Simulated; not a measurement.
W(NCH)(CO)5 (C6HNO5W), relaxed as a singlet with RKS r2SCAN-D4/def2-SVP, starting from the GFN2-xTB geometry. Force threshold 0.03 eV/Å.

In the def2 sets W takes a core potential; there is no spin–orbit coupling.

Start:

Cartesian coordinates in Å:
```
W -0.2565 -0.1200 -0.0087
N 1.5857 0.7467 0.0595
C 2.6248 1.2321 0.0951
H 3.5805 1.6784 0.1261
C -2.0556 -0.9671 -0.0759
O -3.0887 -1.4521 -0.1155
C -1.0670 1.4890 0.8723
O -1.5800 2.3754 1.3707
C 0.5227 -1.7446 -0.8908
O 0.9126 -2.6892 -1.3941
C 0.0517 -0.9475 1.7920
O 0.1774 -1.4357 2.8135
C -0.5873 0.6972 -1.8098
O -0.8202 1.1374 -2.8344
```

```json
{"step": "1", "energy (eV)": "-19769.3259", "largest force component (eV/Å)": "1.652", "SCF passes": "24"}
{"step": "2", "energy (eV)": "-19769.6945", "largest force component (eV/Å)": "0.859", "SCF passes": "29"}
{"step": "3", "energy (eV)": "-19769.7113", "largest force component (eV/Å)": "0.203", "SCF passes": "24"}
{"step": "4", "energy (eV)": "-19769.7131", "largest force component (eV/Å)": "0.306", "SCF passes": "25"}
{"step": "5", "energy (eV)": "-19769.7144", "largest force component (eV/Å)": "0.030", "SCF passes": "23"}
{"step": "6", "energy (eV)": "-19769.7145", "largest force component (eV/Å)": "0.011", "SCF passes": "23"}
```

Force components are those of the run's own axes.

End:

```csv
atom,x (Å),y (Å),z (Å)
W1,-0.289,-0.136,-0.011
N2,1.663,0.781,0.061
C3,2.713,1.275,0.100
H4,3.689,1.734,0.135
C5,-2.113,-0.994,-0.078
O6,-3.159,-1.486,-0.117
C7,-1.118,1.528,0.897
O8,-1.601,2.443,1.401
C9,0.519,-1.809,-0.919
O10,0.946,-2.751,-1.425
C11,0.031,-0.989,1.846
O12,0.188,-1.473,2.879
C13,-0.629,0.708,-1.868
O14,-0.840,1.168,-2.903
```

By distances, no bond broke or formed. The bond that changes most is W1–N2, from 2.04 to 2.16 Å (atoms count from 1).

No frequencies were taken in this run, so the end may be a saddle point.

Hardware: 6 threads of Intel Xeon 6975P-C on a shared host. Wall time 11 s.
